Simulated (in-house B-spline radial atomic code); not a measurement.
# PBEsol excitations of Mc³⁺

Method: PBEsol. Computed with a B-spline radial code for spherical atoms: linear response of the closed shell [Rn] 5f14 6d10 7s2 with the functional's adiabatic kernel; scalar-relativistic (spin-free one-electron X2C), finite nucleus, no spin-orbit coupling, no double excitations, S, P, D and F terms only; shells from n = 5 respond. Only terms of natural parity with L up to 3 were computed.

The configuration is carried over from the isoelectronic series.

Spin-orbit coupling is strong here, so these LS terms don't match observed levels.

Command:
```bash
python run_td.py task.json out
```
Settings (radii: box in bohr, nucleus in fm):
```
Z                        115
electrons                112
configuration            [Rn] 5f14 6d10 7s2
hamiltonian              x2c
method                   pbesol
box_radius               23.08
rms_radius               6.10357
intervals                71
```

Time taken, with all properties: 5.8 s on 1 thread of Arm Neoverse N1, on a shared host.

The lowest states, in the order of their Tamm-Dancoff energies; the method's threshold (minus the highest occupied level) is 42.99 eV. Labels give the largest channel, * marks a mixed state, and oscillator strengths are full-response dipole values. Semilocal kernels can invert the small singlet-triplet splittings of Rydberg terms. Energies in eV:

| state | full response | Tamm-Dancoff | oscillator strength |
| --- | --- | --- | --- |
| 7s → 7p 3P | 16.053 | 16.111 | - |
| 7s → 7p 1P | 17.996 | 18.183 | 1 |
| 6d → 7p 3P | 20.754 | 20.783 | - |
| 6d → 7p 3F | 20.825 | 20.850 | - |
| 6d → 7p 1F | 21.376 | 21.381 | - |
| 6d → 7p 1P | 22.635 | 22.883 | 1.76 |
| 7s → 8s 3S | ? | ? | - |
| 7s → 8s 1S | 27.301 | 27.323 | - |
| 7s → 7d 3D | 28.810 | 28.816 | - |
| 7s → 7d 1D | 29.024 | 29.027 | - |
| 7s → 6f 3F | 31.24 | 31.27 | - |
| 6d → 8s 3D | 31.36 | 31.37 | - |
| 6d → 8s 1D | ? | ? | - |
| 7s → 8p 3P | 31.53 | 31.54 | - |
| 7s → 8p 1P | 31.77 | 31.79 | 9.73e-05 |
| 7s → 6f 1F | 31.82 | 31.83 | - |

Problem. Where does 7s → 8s 3S lie?

Solution. At 26.831 eV in full response, 26.834 eV in Tamm-Dancoff.

Problem. Where does 6d → 8s 1D lie?

Solution. At 31.53 eV in full response, 31.54 eV in Tamm-Dancoff.

Problem. How large is the singlet-triplet splitting of 7s → 7p (P terms) in Tamm-Dancoff?

Solution. 2.07 eV, from the unrounded values.

Problem. What polarisabilities and dispersion coefficient does the method give?

Solution. Dipole 9.302 bohr³, quadrupole 23.55 bohr⁵, C6 78.11 hartree·bohr⁶ for two such species.
